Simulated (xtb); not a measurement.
AlBr3 (SMILES [Br][Al]([Br])[Br]), singlet, geometry from GFN2-xTB (such geometries of metal compounds can be far from the true shape), atoms displaced at random by about 0.06 Å a coordinate; GFN2-xTB in xtb 6.7.1.

This input is right and runs as meant.

The xtb input:
```
$ xtb mol.xyz --gfn 2 --chrg 0 --uhf 0 --ohess --json

# file mol.xyz
4

Al    -0.02548115     0.00073183    -0.12545688
Br    -1.76337730    -1.33666280    -0.13479782
Br     0.05082347     1.92632185    -1.08964571
Br     1.91756758    -0.49646063     1.13064471
```

It converges to -13.51488 Eh.

Edit:
```diff
-$ xtb mol.xyz --gfn 2 --chrg 0 --uhf 0 --ohess --json
+$ xtb mol.xyz --gfn 3 --chrg 0 --uhf 0 --ohess --json
```

### Question
What does the program do after this edit?

### Answer
--gfn 3 names no method. The program accepts it and gives the same energy as the correct input, -13.51488 Eh, so here the slip does no harm.

Edit:
```diff
-$ xtb mol.xyz --gfn 2 --chrg 0 --uhf 0 --ohess --json
+$ xtb mol.xyz --gfn 2 --chrg 0 --uhf 0 --ohess --charge=0 --json
```

### Question
What does the program do after this edit?

### Answer
An option is misspelt. The program ignores the option; the run is otherwise unchanged.

Edit:
```diff
-$ xtb mol.xyz --gfn 2 --chrg 0 --uhf 0 --ohess --json
+$ xtb mol.xyz --gfn 2 --chrg 0 --uhf 0 --ohess --iterations 3 --json
```

### Question
What happens when this is run?

### Answer
--iterations 3 is too few SCF cycles. The run doesn't converge: `-1- scf: Self consistent charge iterator did not converge`.
